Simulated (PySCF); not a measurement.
F3Ti, doublet, geometry from GFN2-xTB of the parent state (such geometries of metal compounds can be far from the true shape) (the multiplicity is a formal guess).

Here is a job for PySCF.
```python
from pyscf import gto, scf

mol = gto.M(
    atom='''
Ti   -0.084751    0.131995    0.303328
F    -1.231442   -0.973391   -0.233743
F     0.048766    1.322898   -0.875294
F     1.389845   -0.672161    0.367570
''',
    basis='sto-3g',
    charge=0,
    spin=1,
    verbose=4,
)

mf = scf.UHF(mol)
mf.kernel()
```

Task: Estimate the total energy that HF/STO-3G (PySCF) returns for this input.

Result: -1134.189189 Ha

Task: Estimate the number of basis functions that HF/STO-3G returns for this input.

Result: 33

These values belong to the state on which the SCF converged, which isn't shown to be the lowest.
